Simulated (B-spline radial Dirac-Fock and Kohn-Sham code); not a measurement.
## X-ray emission lines of Lr

System: the Lr atom, configuration [Rn] 5f13 6d1 7s2 7p1 (not the ground configuration).

Input file task.json (cfg lists n, l and occupation; rrms is the nuclear radius in fm):

```json
{"items": [{
  "Z": 103,
  "q": 0,
  "cfg": [[1, 0, 2], [2, 0, 2], [2, 1, 6], [3, 0, 2], [3, 1, 6], [3, 2, 10], [4, 0, 2], [4, 1, 6], [4, 2, 10], [4, 3, 14], [5, 0, 2], [5, 1, 6], [5, 2, 10], [5, 3, 13], [6, 0, 2], [6, 1, 6], [6, 2, 1], [7, 0, 2], [7, 1, 1]],
  "A": 266,
  "rrms": 5.9465,
  "do": ["binding"]
}]}
```

Launch: `python xray_run.py task.json out`

Level of theory: multi-electron Dirac-Fock with separately optimised hole states, Breit and Lamb-shift corrections added in first order; a radial B-spline solver. A line energy is the difference of two single-hole energies; the list is a selection of electric-dipole transitions between resolved j subshells. The model has no electron correlation.

| line | energy (keV) | wavelength (Å) |
| --- | --- | --- |
| K-N3 | 151.430 | 0.081875 |
| K-N2 | 150.983 | 0.082118 |
| K-M3 | 147.086 | 0.084294 |
| K-M2 | 145.475 | 0.085227 |
| K-L3 | 130.599 | 0.094935 |
| K-L2 | 123.854 | 0.10011 |
| L1-O3 | 29.779 | 0.41634 |
| L2-O4 | 28.924 | 0.42866 |
| L1-N3 | 28.566 | 0.43403 |
| L1-N2 | 28.119 | 0.44093 |
| L2-N4 | 27.907 | 0.44427 |
| L2-N1 | 26.917 | 0.46061 |

Values without a named source are computed, but for edge energies of neutral atoms, which are taken from tables.
